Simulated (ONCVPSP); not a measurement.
## What one change does to a pseudopotential (thorium (Th), ONCV)

Th (Z = 90), optimised norm-conserving Vanderbilt (ONCV), made with ONCVPSP 4.0.1 (LDA (Perdew-Wang 92), scalar-relativistic). Core [Xe] 4f14 5d10, reference 6s2 6p6 6d2 7s2. Waves: 6s+7s: rc 2.60 bohr, ncon 4, nbas 8, qcut 4.2 1/bohr, 3 projectors, debl 1.3 Ha; 6p: rc 2.05 bohr, ncon 4, nbas 7, qcut 4.5 1/bohr, 2 projectors, debl 3.7 Ha; 6d: rc 4.00 bohr, ncon 5, nbas 10, qcut 4 1/bohr, 1 projector; f scattering state at 0.14 Ha: rc 4.25 bohr, ncon 3, nbas 7, qcut 3 1/bohr, 2 projectors, debl 2.5 Ha. Local part: polynomial inside 1.85 bohr (lpopt 5, dvloc0 4 Ha). Core correction: Teter function, fcfact 5, rcfact 1.45.

In the f channel the program set the typed energies aside and used -0.147, 2.353 Ha.

Change: p: qcut 4.9.

Cutoffs: the cutoffs (Ha) at which the residual kinetic energy of the hardest occupied pseudo-wave falls to 1 and 0.1 mHa per electron; they do not see the model core or the augmentation charge, which bear on the density cutoff. Errors are all-electron minus pseudo energies relative to the spin-unpolarised reference configuration.

Problem. Predict the effect on cutoff, ghosts and configuration errors.

Solution. The potential gets softer (14 Ha and 32 Ha → 11 Ha and 29 Ha); the errors of the 4 common tests hardly move; neither file shows a bound ghost.

| quantity | base | changed |
| --- | --- | --- |
| cutoff, loose | 14 Ha | 11 Ha |
| cutoff, tight | 32 Ha | 29 Ha |
| loose cutoff by channel | s 6.5 Ha, p 14 Ha, d 4.5 Ha | s 6.5 Ha, p 11 Ha, d 4.5 Ha |
| bound ghosts | none | none |
| GHOST(+) flags under 300 eV | s at 70.2 eV | s at 70.2 eV |
| error for 6s2 6p6 6d2 7s1, meV [ΔE 7.09 eV] | -4.4 | -4.4 |
| error for 6s2 6p6 6d2 7s0, meV [ΔE 19.56 eV] | -18 | -19 |
| error for 6s2 6p6 6d1 7s0, meV [ΔE 38.59 eV] | -13 | -13 |
| error for 6s2 6p6 6d1 7s2 7p1, meV [ΔE 2.31 eV] | +0.8 | +0.9 |
| s: phases at 2.64 bohr within 0.05 rad from the reference energy up to (Ha; the scan ends near 5) | 2.6 | 2.6 |
| p: phases at 2.08 bohr within 0.05 rad from the reference energy up to (Ha; the scan ends near 5) | to the end of the scan | to the end of the scan |
| d: phases at 4.06 bohr within 0.05 rad from the reference energy up to (Ha; the scan ends near 5) | 0.4 | 0.4 |
| f: phases at 4.31 bohr within 0.05 rad from the reference energy up to (Ha; the scan ends near 5) | -0.1 | -0.1 |
| rms error of d²Exc/dni dnj with the model core, mHa | 0.75 | 0.79 |

Run times: of two timed runs behind this, the shorter needed 4.9 s of wall time and the longer 5 s, on one thread (processor not recorded).
